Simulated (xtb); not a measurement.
xtb input (GFN2-xTB):

```bash
xtb mol.xyz --gfn 2 --ohess tight --chrg -1 --uhf 1
```
mol.xyz:
```
3

Li    -0.89653196    -0.73217870    -0.70890812
O      0.08959336     0.12663262     0.09480723
H      0.73772604     0.62586743     0.63598821
```

End of the output:

```
    mode    ω/cm⁻¹     T·S(HO)/kcal·mol⁻¹    T·S(FR)/kcal·mol⁻¹   T·S(vib)
   ------------------------------------------------------------------------
   ------------------------------------------------------------------------

   temp. (K)  partition function   enthalpy   heat capacity  entropy
                                   cal/mol     cal/K/mol   cal/K/mol   J/K/mol
 298.15  VIB   1.43                  492.679      4.056      2.370
         ROT   217.                  592.502      1.987     12.682
         INT   312.                 1085.180      6.044     15.051
         TR   0.113E+27             1481.254      4.968     35.441
         TOT                        2566.4340    11.0119    50.4929   211.2622

       T/K    H(0)-H(T)+PV         H(T)/Eh          T*S/Eh         G(T)/Eh
   ------------------------------------------------------------------------
    298.15    0.408987E-02    0.154546E-01    0.239908E-01   -0.853618E-02
   ------------------------------------------------------------------------

         :::::::::::::::::::::::::::::::::::::::::::::::::::::
         ::                  THERMODYNAMIC                  ::
         :::::::::::::::::::::::::::::::::::::::::::::::::::::
         :: total free energy          -4.938118232638 Eh   ::
Note: The following floating-point exceptions are signalling: IEEE_DENORMAL
normal termination of xtb
         ::.................................................::
         :: total energy               -4.929582051337 Eh   ::
         :: zero point energy           0.011364742398 Eh   ::
         :: G(RRHO) w/o ZPVE           -0.019900923699 Eh   ::
         :: G(RRHO) contrib.           -0.008536181301 Eh   ::
         :::::::::::::::::::::::::::::::::::::::::::::::::::::

optimized geometry written to: xtbopt.xyz

           -------------------------------------------------
          | TOTAL ENERGY               -4.929582051337 Eh   |
          | TOTAL ENTHALPY             -4.914127435976 Eh   |
          | TOTAL FREE ENERGY          -4.938118232638 Eh   |
          | GRADIENT NORM               0.000125121925 Eh/α |
          | HOMO-LUMO GAP               3.416058250689 eV   |
           -------------------------------------------------

------------------------------------------------------------------------
------------------------------------------------------------------------
 total:
 SCF:
 ANC optimizer:
 analytical hessian:
```
